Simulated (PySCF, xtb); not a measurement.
C4H9NSi, SMILES CN=C1C[SiH2]C1.

Harmonic wavenumbers (cm⁻¹) from GFN2-xTB (xtb) at its own minimum, in rising order: 35, 85, 216, 243, 421, 434, 445, 447, 546, 616, 620, 718, 762, 764, 775, 866, 953, 1049, 1072, 1089, 1106, 1151, 1169, 1189, 1389, 1435, 1439, 1470, 1479, 1787, 2272, 2277, 2909, 2975, 2979, 2988, 2991, 2996, 3007.

Problem. What does PBE-D3(BJ)/def2-SVP in PySCF give at its own minimum? (An estimate is asked for; the answer gives what the named calculation found.)

Solution. 74, 131, 248, 252, 368, 445, 456, 495, 558, 630, 683, 712, 733, 800, 849, 915, 932, 992, 1020, 1056, 1074, 1083, 1112, 1157, 1328, 1348, 1360, 1407, 1414, 1720, 2161, 2181, 2910, 2981, 2988, 3003, 3020, 3080, 3090. Paired by order, the mean absolute difference is 45 cm⁻¹ and the zero-point energies are 73.1 and 72.6 kcal/mol.
